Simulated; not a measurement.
Calculation: CAM-B3LYP-D3(BJ)/def2-SVP. In this run the drawn structure [BH2-]1[SbH2+][BH2-][SbH2+]1 keeps its four-membered ring, which flattens from a puckered start. No frequencies were computed at this level.

Input:
```yaml
crystal:
  periodic: [false, false, false]
  atoms:
    - { symbol: B, position_ang: [0.117105, 1.56761, -0.009167] }
    - { symbol: Sb, position_ang: [1.526429, -0.176853, 0.259993] }
    - { symbol: B, position_ang: [-0.108091, -1.399908, -0.70266] }
    - { symbol: Sb, position_ang: [-1.528917, 0.048286, 0.284145] }
    - { symbol: H, position_ang: [0.123593, 1.95584, -1.120348] }
    - { symbol: H, position_ang: [0.186078, 2.379883, 0.844397] }
    - { symbol: H, position_ang: [1.814106, -0.607854, 1.921877] }
    - { symbol: H, position_ang: [3.00268, -0.079857, -0.645196] }
    - { symbol: H, position_ang: [-0.116375, -1.204023, -1.863674] }
    - { symbol: H, position_ang: [-0.184241, -2.509963, -0.326892] }
    - { symbol: H, position_ang: [-1.846861, -0.338705, 1.95788] }
    - { symbol: H, position_ang: [-2.985508, 0.365545, -0.600354] }
basis:
  gaussian: { orbitals: def2-svp }
hamiltonian:
  xc: cam_b3lyp
  dispersion: d3bj
relax:
  max_steps: 150
```

Output:

```
[...]
these checks for a lower state are left out or cut short: starts, cluster_reference, orbital_swaps, neighbouring_geometries, increment
1494 factors; integrals over basis functions are off by at most 4.7e-4 eV
456 factors; integrals over basis functions are off by at most 6.6e-7 eV
mean field -14553.08878989 eV, -534.8161485908 hartree, gradient 2.2e-5 eV, S^2 0.000000; 0 other end points of the search recorded, 0 dependent functions left out
reference -14553.08894345 eV, -534.8161542339 hartree; 32, 32 occupied and 88, 88 virtual orbitals, 1494 factors
relax step   9: F+E_penalty+E_count = -14553.43134519 eV  Δ(F+E_penalty+E_count) = -2.088e-3 eV  max|allowed force component| = 1.446e-2 eV/Å  Δτ_max = 0.0400 Å  (29 SCF iters, accepted)
these checks for a lower state are left out or cut short: starts, cluster_reference, orbital_swaps, neighbouring_geometries, increment
1494 factors; integrals over basis functions are off by at most 4.7e-4 eV
456 factors; integrals over basis functions are off by at most 6.6e-7 eV
mean field -14553.09007926 eV, -534.8161959742 hartree, gradient 2.1e-5 eV, S^2 0.000000; 0 other end points of the search recorded, 0 dependent functions left out
reference -14553.09023353 eV, -534.8162016434 hartree; 32, 32 occupied and 88, 88 virtual orbitals, 1494 factors
relax step  10: F+E_penalty+E_count = -14553.43226117 eV  Δ(F+E_penalty+E_count) = -9.160e-4 eV  max|allowed force component| = 6.651e-2 eV/Å  Δτ_max = 0.0691 Å  (28 SCF iters, accepted)
these checks for a lower state are left out or cut short: starts, cluster_reference, orbital_swaps, neighbouring_geometries, increment
1494 factors; integrals over basis functions are off by at most 4.6e-4 eV
456 factors; integrals over basis functions are off by at most 6.6e-7 eV
mean field -14553.08741663 eV, -534.8160981242 hartree, gradient 8.6e-6 eV, S^2 0.000000; 0 other end points of the search recorded, 0 dependent functions left out
reference -14553.08757414 eV, -534.8161039126 hartree; 32, 32 occupied and 88, 88 virtual orbitals, 1494 factors
relax step  11: F+E_penalty+E_count = -14553.42911428 eV  Δ(F+E_penalty+E_count) = +3.147e-3 eV  max|allowed force component| = 1.847e-1 eV/Å  Δτ_max = 0.1482 Å  (28 SCF iters, rejected (line search))
these checks for a lower state are left out or cut short: starts, cluster_reference, orbital_swaps, neighbouring_geometries, increment
1494 factors; integrals over basis functions are off by at most 4.6e-4 eV
456 factors; integrals over basis functions are off by at most 6.6e-7 eV
mean field -14553.09140990 eV, -534.8162448743 hartree, gradient 2.1e-5 eV, S^2 0.000000; 0 other end points of the search recorded, 0 dependent functions left out
reference -14553.09156548 eV, -534.8162505915 hartree; 32, 32 occupied and 88, 88 virtual orbitals, 1494 factors
relax step  12: F+E_penalty+E_count = -14553.43337445 eV  Δ(F+E_penalty+E_count) = -1.113e-3 eV  max|allowed force component| = 3.665e-2 eV/Å  Δτ_max = 0.0700 Å  (28 SCF iters, accepted)
these checks for a lower state are left out or cut short: starts, cluster_reference, orbital_swaps, neighbouring_geometries, increment
1494 factors; integrals over basis functions are off by at most 4.6e-4 eV
456 factors; integrals over basis functions are off by at most 6.6e-7 eV
mean field evaluation 96: about -14553.0917 eV, gradient 6.7e-5 eV
mean field -14553.09170813 eV, -534.8162558338 hartree, gradient 2.1e-5 eV, S^2 0.000000; 0 other end points of the search recorded, 0 dependent functions left out
reference -14553.09186424 eV, -534.8162615710 hartree; 32, 32 occupied and 88, 88 virtual orbitals, 1494 factors
relax step  13: F+E_penalty+E_count = -14553.43357879 eV  Δ(F+E_penalty+E_count) = -2.043e-4 eV  max|allowed force component| = 2.862e-2 eV/Å  Δτ_max = 0.0272 Å  (29 SCF iters, accepted)
these checks for a lower state are left out or cut short: starts, cluster_reference, orbital_swaps, neighbouring_geometries, increment
1494 factors; integrals over basis functions are off by at most 4.5e-4 eV
456 factors; integrals over basis functions are off by at most 6.6e-7 eV
mean field -14553.09204378 eV, -534.8162681688 hartree, gradient 2.1e-5 eV, S^2 0.000000; 0 other end points of the search recorded, 0 dependent functions left out
reference -14553.09220066 eV, -534.8162739340 hartree; 32, 32 occupied and 88, 88 virtual orbitals, 1494 factors
relax step  14: F+E_penalty+E_count = -14553.43382082 eV  Δ(F+E_penalty+E_count) = -2.420e-4 eV  max|allowed force component| = 1.448e-2 eV/Å  Δτ_max = 0.0379 Å  (29 SCF iters, accepted)
these checks for a lower state are left out or cut short: starts, cluster_reference, orbital_swaps, neighbouring_geometries, increment
1494 factors; integrals over basis functions are off by at most 4.4e-4 eV
456 factors; integrals over basis functions are off by at most 6.6e-7 eV
mean field -14553.09226851 eV, -534.8162764273 hartree, gradient 2.1e-5 eV, S^2 0.000000; 0 other end points of the search recorded, 0 dependent functions left out
reference -14553.09242607 eV, -534.8162822177 hartree; 32, 32 occupied and 88, 88 virtual orbitals, 1494 factors
relax step  15: F+E_penalty+E_count = -14553.43395250 eV  Δ(F+E_penalty+E_count) = -1.317e-4 eV  max|allowed force component| = 1.668e-2 eV/Å  Δτ_max = 0.0403 Å  (29 SCF iters, accepted)
these checks for a lower state are left out or cut short: starts, cluster_reference, orbital_swaps, neighbouring_geometries, increment
1494 factors; integrals over basis functions are off by at most 4.4e-4 eV
456 factors; integrals over basis functions are off by at most 6.5e-7 eV
mean field -14553.09230950 eV, -534.8162779337 hartree, gradient 2.1e-5 eV, S^2 0.000000; 0 other end points of the search recorded, 0 dependent functions left out
reference -14553.09246731 eV, -534.8162837333 hartree; 32, 32 occupied and 88, 88 virtual orbitals, 1494 factors
relax step  16: F+E_penalty+E_count = -14553.43398187 eV  Δ(F+E_penalty+E_count) = -2.936e-5 eV  max|allowed force component| = 1.896e-2 eV/Å  Δτ_max = 0.0193 Å  (29 SCF iters, accepted)
these checks for a lower state are left out or cut short: starts, cluster_reference, orbital_swaps, neighbouring_geometries, increment
1494 factors; integrals over basis functions are off by at most 4.3e-4 eV
456 factors; integrals over basis functions are off by at most 6.5e-7 eV
mean field -14553.09234403 eV, -534.8162792029 hartree, gradient 1.1e-5 eV, S^2 0.000000; 0 other end points of the search recorded, 0 dependent functions left out
reference -14553.09250189 eV, -534.8162850042 hartree; 32, 32 occupied and 88, 88 virtual orbitals, 1494 factors
relax step  17: F+E_penalty+E_count = -14553.43399169 eV  Δ(F+E_penalty+E_count) = -9.824e-6 eV  max|allowed force component| = 1.763e-2 eV/Å  Δτ_max = 0.0086 Å  (23 SCF iters, accepted)
these checks for a lower state are left out or cut short: starts, cluster_reference, orbital_swaps, neighbouring_geometries, increment
1494 factors; integrals over basis functions are off by at most 4.3e-4 eV
456 factors; integrals over basis functions are off by at most 6.5e-7 eV
mean field evaluation 128: about -14553.0916 eV, gradient 3.7e-1 eV
mean field -14553.09231028 eV, -534.8162779627 hartree, gradient 1.3e-5 eV, S^2 0.000000; 0 other end points of the search recorded, 0 dependent functions left out
reference -14553.09246826 eV, -534.8162837680 hartree; 32, 32 occupied and 88, 88 virtual orbitals, 1494 factors
relax step  18: F+E_penalty+E_count = -14553.43399762 eV  Δ(F+E_penalty+E_count) = -5.930e-6 eV  max|allowed force component| = 1.750e-2 eV/Å  Δτ_max = 0.0130 Å  (23 SCF iters, accepted)
these checks for a lower state are left out or cut short: starts, cluster_reference, orbital_swaps, neighbouring_geometries, increment
1494 factors; integrals over basis functions are off by at most 4.3e-4 eV
456 factors; integrals over basis functions are off by at most 6.5e-7 eV
mean field -14553.09235789 eV, -534.8162797121 hartree, gradient 2.5e-5 eV, S^2 0.000000; 0 other end points of the search recorded, 0 dependent functions left out
reference -14553.09251582 eV, -534.8162855159 hartree; 32, 32 occupied and 88, 88 virtual orbitals, 1494 factors
relax step  19: F+E_penalty+E_count = -14553.43403231 eV  Δ(F+E_penalty+E_count) = -3.469e-5 eV  max|allowed force component| = 1.158e-2 eV/Å  Δτ_max = 0.0043 Å  (22 SCF iters, accepted)
these checks for a lower state are left out or cut short: starts, cluster_reference, orbital_swaps, neighbouring_geometries, increment
1494 factors; integrals over basis functions are off by at most 4.3e-4 eV
456 factors; integrals over basis functions are off by at most 6.5e-7 eV
mean field -14553.09237163 eV, -534.8162802171 hartree, gradient 1.8e-5 eV, S^2 0.000000; 0 other end points of the search recorded, 0 dependent functions left out
reference -14553.09252958 eV, -534.8162860217 hartree; 32, 32 occupied and 88, 88 virtual orbitals, 1494 factors
relax step  20: F+E_penalty+E_count = -14553.43403875 eV  Δ(F+E_penalty+E_count) = -6.442e-6 eV  max|allowed force component| = 1.051e-2 eV/Å  Δτ_max = 0.0030 Å  (22 SCF iters, accepted)
these checks for a lower state are left out or cut short: starts, cluster_reference, orbital_swaps, neighbouring_geometries, increment
1494 factors; integrals over basis functions are off by at most 4.3e-4 eV
456 factors; integrals over basis functions are off by at most 6.5e-7 eV
mean field -14553.09238787 eV, -534.8162808138 hartree, gradient 2.3e-5 eV, S^2 0.000000; 0 other end points of the search recorded, 0 dependent functions left out
reference -14553.09254586 eV, -534.8162866198 hartree; 32, 32 occupied and 88, 88 virtual orbitals, 1494 factors
relax step  21: F+E_penalty+E_count = -14553.43404542 eV  Δ(F+E_penalty+E_count) = -6.671e-6 eV  max|allowed force component| = 9.568e-3 eV/Å  Δτ_max = 0.0062 Å  (22 SCF iters, accepted)
these checks for a lower state are left out or cut short: starts, cluster_reference, orbital_swaps, neighbouring_geometries, increment
1494 factors; integrals over basis functions are off by at most 4.3e-4 eV
456 factors; integrals over basis functions are off by at most 6.5e-7 eV
mean field -14553.09241833 eV, -534.8162819332 hartree, gradient 1.9e-5 eV, S^2 0.000000; 0 other end points of the search recorded, 0 dependent functions left out
reference -14553.09257639 eV, -534.8162877419 hartree; 32, 32 occupied and 88, 88 virtual orbitals, 1494 factors
relax step  22: F+E_penalty+E_count = -14553.43405545 eV  Δ(F+E_penalty+E_count) = -1.003e-5 eV  max|allowed force component| = 6.623e-3 eV/Å  Δτ_max = 0.0127 Å  (23 SCF iters, accepted)
these checks for a lower state are left out or cut short: starts, cluster_reference, orbital_swaps, neighbouring_geometries, increment
1494 factors; integrals over basis functions are off by at most 4.2e-4 eV
456 factors; integrals over basis functions are off by at most 6.5e-7 eV
mean field evaluation 160: about -14553.0925 eV, gradient 1.5e-3 eV
mean field -14553.09245239 eV, -534.8162831849 hartree, gradient 7.8e-6 eV, S^2 0.000000; 0 other end points of the search recorded, 0 dependent functions left out
reference -14553.09261053 eV, -534.8162889964 hartree; 32, 32 occupied and 88, 88 virtual orbitals, 1494 factors
relax step  23: F+E_penalty+E_count = -14553.43406404 eV  Δ(F+E_penalty+E_count) = -8.586e-6 eV  max|allowed force component| = 6.119e-3 eV/Å  Δτ_max = 0.0170 Å  (23 SCF iters, accepted)
these checks for a lower state are left out or cut short: starts, cluster_reference, orbital_swaps, neighbouring_geometries, increment
1494 factors; integrals over basis functions are off by at most 4.2e-4 eV
456 factors; integrals over basis functions are off by at most 6.5e-7 eV
mean field -14553.09247130 eV, -534.8162838799 hartree, gradient 1.4e-5 eV, S^2 0.000000; 0 other end points of the search recorded, 0 dependent functions left out
reference -14553.09262949 eV, -534.8162896931 hartree; 32, 32 occupied and 88, 88 virtual orbitals, 1494 factors
relax step  24: F+E_penalty+E_count = -14553.43406787 eV  Δ(F+E_penalty+E_count) = -3.830e-6 eV  max|allowed force component| = 6.982e-3 eV/Å  Δτ_max = 0.0123 Å  (23 SCF iters, accepted)
1494 factors; integrals over basis functions are off by at most 4.2e-4 eV
456 factors; integrals over basis functions are off by at most 6.5e-7 eV
mean field -14553.09247130 eV, -534.8162838799 hartree, gradient 1.4e-5 eV, S^2 0.000000; 1 other end points of the search recorded, 0 dependent functions left out
reference -14553.09262949 eV, -534.8162896931 hartree; 32, 32 occupied and 88, 88 virtual orbitals, 1494 factors
Total energy: -14553.43422605 eV, -534.8288431354 hartree
Atom 0 at     0.122664     1.616797     0.376197 Å, force    -0.000189     0.001879    -0.006982 eV/Å
Atom 1 at     1.582822    -0.118944    -0.004773 Å, force     0.002765    -0.001671     0.000497 eV/Å
Atom 2 at    -0.122438    -1.611074    -0.399653 Å, force    -0.000007     0.003357    -0.003979 eV/Å
Atom 3 at    -1.582961     0.114448     0.024340 Å, force    -0.004104    -0.001157     0.000708 eV/Å
Atom 4 at     0.175763     2.447340    -0.499259 Å, force     0.000112    -0.002423     0.000867 eV/Å
Atom 5 at     0.162417     2.014244     1.515278 Å, force     0.000061    -0.000022     0.005964 eV/Å
Atom 6 at     2.641712    -0.502889     1.256097 Å, force    -0.002806     0.001250    -0.002503 eV/Å
Atom 7 at     2.705509     0.095166    -1.250449 Å, force    -0.001273    -0.000045     0.001632 eV/Å
Atom 8 at    -0.158468    -1.954728    -1.556967 Å, force     0.000165     0.001196    -0.000430 eV/Å
Atom 9 at    -0.178942    -2.481175     0.435102 Å, force    -0.000021    -0.002805     0.005127 eV/Å
Atom 10 at    -2.663352    -0.111616     1.305106 Å, force     0.003360     0.000835    -0.003745 eV/Å
Atom 11 at    -2.684729     0.492433    -1.201018 Å, force     0.001938    -0.000395     0.002844 eV/Å
Dipole moment:    -0.000027    -0.001749     0.007853 e Å
```

Cost: very roughly 5 core-minutes.
